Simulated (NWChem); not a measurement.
```csv
,SMILES,formula,geometry optimised at
A,C=CBr,C2H3Br,PBE0/def2-SVP
B,[Si]=S,"SiS, singlet",PBE0/def2-SVP
C,CC(F)(Cl)Cl,C2H3Cl2F,PBE0/def2-SVP
D,C(F)(F)(C(F)(F)F)F,C2F6,PBE0/def2-SVP
```

Q: Rank by dipole moment, lowest first, as NWChem gives it at BLYP/def2-TZVPD. Flexible species stand in one conformer each, which need not be the lowest.

A: D (0.00 D), A (1.29 D), B (1.63 D), C (1.94 D)
